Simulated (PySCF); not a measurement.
**Frontier levels across methods**

C3H9AlS.
Atom-mapped SMILES: `[CH3:1][CH:2]([CH3:3])[S:4][AlH2:5]` (hydrogens: H6, H7, H8 on C1; H9 on C2; H10, H11, H12 on C3; H13, H14 on Al5)

Structure used (PBE0-D3(BJ)/def2-SVP), in Å, numbered top down from 1:
```xyz
14
C3H9AlS angstrom
C     -0.993   -1.514    0.297
C     -0.296   -0.186    0.054
C     -1.251    0.994    0.095
S      1.024    0.026    1.341
Al     2.726    0.702    0.170
H     -1.464   -1.533    1.292
H     -0.286   -2.354    0.240
H     -1.782   -1.673   -0.457
H      0.204   -0.214   -0.928
H     -0.733    1.938   -0.128
H     -1.712    1.090    1.090
H     -2.056    0.859   -0.646
H      2.546    0.826   -1.405
H      4.063    1.023    0.956
```

Basis pcSseg-1 throughout (PySCF), one geometry. Geometry: PBE0-D3(BJ)/def2-SVP, one conformer, isolated molecule.

Task: How do the orbital energies, the gap and the dipole change with the method?

Result: 
```json
{"method": "BLYP", "kind": "GGA", "HOMO (eV)": "-5.90", "LUMO (eV)": "-1.90", "gap (eV)": "4.01", "μ (D)": "1.61", "SCF cycles": "14"}
{"method": "B97-D", "kind": "GGA", "HOMO (eV)": "-6.03", "LUMO (eV)": "-1.92", "gap (eV)": "4.11", "μ (D)": "1.67", "SCF cycles": "14"}
{"method": "OPBE", "kind": "GGA", "HOMO (eV)": "-6.06", "LUMO (eV)": "-1.86", "gap (eV)": "4.21", "μ (D)": "1.72", "SCF cycles": "15"}
{"method": "PBE", "kind": "GGA", "HOMO (eV)": "-6.10", "LUMO (eV)": "-2.05", "gap (eV)": "4.05", "μ (D)": "1.67", "SCF cycles": "14"}
{"method": "KT3", "kind": "GGA", "HOMO (eV)": "-6.13", "LUMO (eV)": "-1.99", "gap (eV)": "4.14", "μ (D)": "1.61", "SCF cycles": "14"}
{"method": "KT2", "kind": "GGA", "HOMO (eV)": "-6.17", "LUMO (eV)": "-2.10", "gap (eV)": "4.07", "μ (D)": "1.65", "SCF cycles": "14"}
{"method": "BP86", "kind": "GGA", "HOMO (eV)": "-6.19", "LUMO (eV)": "-2.09", "gap (eV)": "4.10", "μ (D)": "1.69", "SCF cycles": "13"}
{"method": "LDA", "kind": "LDA", "HOMO (eV)": "-6.22", "LUMO (eV)": "-2.25", "gap (eV)": "3.97", "μ (D)": "1.70", "SCF cycles": "13"}
{"method": "B3LYP", "kind": "global hybrid", "HOMO (eV)": "-6.96", "LUMO (eV)": "-1.49", "gap (eV)": "5.46", "μ (D)": "1.64", "SCF cycles": "12"}
{"method": "B97-2", "kind": "global hybrid", "HOMO (eV)": "-6.96", "LUMO (eV)": "-1.31", "gap (eV)": "5.66", "μ (D)": "1.70", "SCF cycles": "12"}
{"method": "PBE0", "kind": "global hybrid", "HOMO (eV)": "-7.21", "LUMO (eV)": "-1.33", "gap (eV)": "5.88", "μ (D)": "1.71", "SCF cycles": "12"}
{"method": "mPW1PW91", "kind": "global hybrid", "HOMO (eV)": "-7.23", "LUMO (eV)": "-1.33", "gap (eV)": "5.90", "μ (D)": "1.71", "SCF cycles": "12"}
{"method": "BHandHLYP", "kind": "global hybrid", "HOMO (eV)": "-8.18", "LUMO (eV)": "-0.56", "gap (eV)": "7.62", "μ (D)": "1.69", "SCF cycles": "12"}
{"method": "CAM-B3LYP", "kind": "range-separated hybrid", "HOMO (eV)": "-8.46", "LUMO (eV)": "-0.40", "gap (eV)": "8.06", "μ (D)": "1.65", "SCF cycles": "12"}
{"method": "wB97X-D", "kind": "range-separated hybrid", "HOMO (eV)": "-9.03", "LUMO (eV)": "0.33", "gap (eV)": "9.36", "μ (D)": "1.73", "SCF cycles": "12"}
{"method": "HF", "kind": "Hartree–Fock", "HOMO (eV)": "-9.78", "LUMO (eV)": "1.32", "gap (eV)": "11.10", "μ (D)": "1.83", "SCF cycles": "10"}
{"method": "LC-wPBE", "kind": "range-separated hybrid", "HOMO (eV)": "-9.85", "LUMO (eV)": "0.60", "gap (eV)": "10.44", "μ (D)": "1.74", "SCF cycles": "13"}
```

The HOMO spans 3.94 eV, from BLYP down to LC-wPBE, and the gap runs from 3.97 eV (LDA) to 11.10 eV (HF). Over the methods BLYP (0 %), B97-D (0 %), OPBE (0 %), PBE (0 %), KT3 (0 %), KT2 (0 %), BP86 (0 %), LDA (0 %), B3LYP (20 %), B97-2 (21 %), PBE0 (25 %), mPW1PW91 (25 %), BHandHLYP (50 %), HF (100 %), a straight line through the gap against the share of exact exchange rises by 0.70 eV for each 10 % (correlation coefficient 0.999). The dipole ranges from 1.61 D (KT3) to 1.83 D (HF). This basis has no diffuse functions.

Timing: 16 timed runs behind this (inputs of 14 atoms) took 6.7 to 24 s of wall time each (median 17 s), on one thread of Arm Neoverse V1. Of these: HF/pcSseg-1 NMR shielding, 6.7 s; BHandHLYP/pcSseg-1 NMR shielding, 13 s; LDA/pcSseg-1 NMR shielding, 15 s; BP86/pcSseg-1 NMR shielding, 18 s; BLYP/pcSseg-1 NMR shielding, 19 s; LC-wPBE/pcSseg-1 NMR shielding, 24 s. This isn't a like-for-like benchmark. The hosts were shared, so the times are rough.
